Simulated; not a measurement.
Trial structure: S4Si2, start arrangement: planar ring, atoms in the order Si-Si-S-S-S-S.

```xyz
6

Si     2.2391     0.0000     0.0000
Si     1.1195     1.9391     0.0000
S     -1.1195     1.9391     0.0000
S     -2.2391     0.0000     0.0000
S     -1.1195    -1.9391     0.0000
S      1.1195    -1.9391     0.0000
```
Charge 0, spin multiplicity 1.

Problem. Where does a relaxation with PBE0-D3(BJ)/def2-TZVP, restricted take it?

Solution. After 8 energy evaluations the energy has fallen by 31.5 kcal/mol and the network of the start is kept, and the end is planar, 6 bonds (4 S with 2 neighbours, 2 Si with 2 neighbours). The end point (C2v): first-order saddle, 138i cm⁻¹. The lowest imaginary mode moves mainly S4, S5. The symmetry of the start probably held the run here.
Displaced along the imaginary mode, the structure relaxes by a further 18.4 kcal/mol and now the bonds are those of the previous point: three-dimensional, 6 bonds (4 S with 2 neighbours, 2 Si with 2 neighbours) (now against before: Si–Si 2.41 against 2.55 Å; S–Si 2.09 against 2.02 Å; sorted bond angles differing by up to 19°; S–S–S–S torsions 86° against 0°). The end point (C2): minimum.

Final geometry:
```xyz
6

Si     1.9741    -0.0937    -0.5614
Si     0.9060     1.7568     0.5614
S     -1.1052     1.7566     0.0002
S     -1.7406    -0.1537    -0.6730
S     -1.0032    -1.4304     0.6731
S      0.9688    -1.8355    -0.0003
```

Another start of this set ends 74.7 kcal/mol lower at this level (S=[Si]1S[Si]2=[S][S]12; C1). The multiplicity was held at 1; other spin states were not compared, and one may lie lower. Bonds are judged by distance (1.2 times the sum of covalent radii, 1.32 for bridging hydrogen, 1.5 where pieces are held stiffly; atoms across a flat four-ring of two O, N, S or halogen bridges, and doubly bridged s-block atoms, are not joined).
